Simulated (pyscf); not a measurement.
Structures and frequencies: ωB97X-D3(BJ)/def2-SVP in PySCF.

### Question
PBE/def2-TZVP puts the barrier of HO–Si(OH)(OH)–O–CH(F)–F (SMILES O[Si](O)(O)OC(F)F) → O=CH–F (SMILES O=CF) + HO–Si(OH)(OH)–F (SMILES O[Si](O)(O)F) (elimination; singlet surface; C–F, O–Si broken, F–Si formed) at 116.2 kJ/mol and the reaction energy at -25.0 kJ/mol, from the reactant's lowest minimum found. What do r²SCAN/def2-TZVP, PBE0-D3(BJ)/def2-TZVP, ωB97M-D3(BJ)/def2-TZVP give on the same structures?

### Answer
r²SCAN: ΔE‡ = 126.5 kJ/mol, ΔE = -8.0 kJ/mol; PBE0-D3(BJ): ΔE‡ = 136.3 kJ/mol, ΔE = -1.0 kJ/mol; ωB97M-D3(BJ): ΔE‡ = 134.0 kJ/mol, ΔE = -12.7 kJ/mol. PBE's barrier lies under all of them, by 10.4 to 20.1 kJ/mol. Its reaction energy lies under all of them, by 12.2 to 24.0 kJ/mol. On the product side the descent ends in a complex (not fully relaxed), 22.0 kJ/mol under the separated species and 165.3 kJ/mol under the saddle at ωB97X-D3(BJ)/def2-TZVP. This is the saddle that the search found; another between the same sides may lie lower.
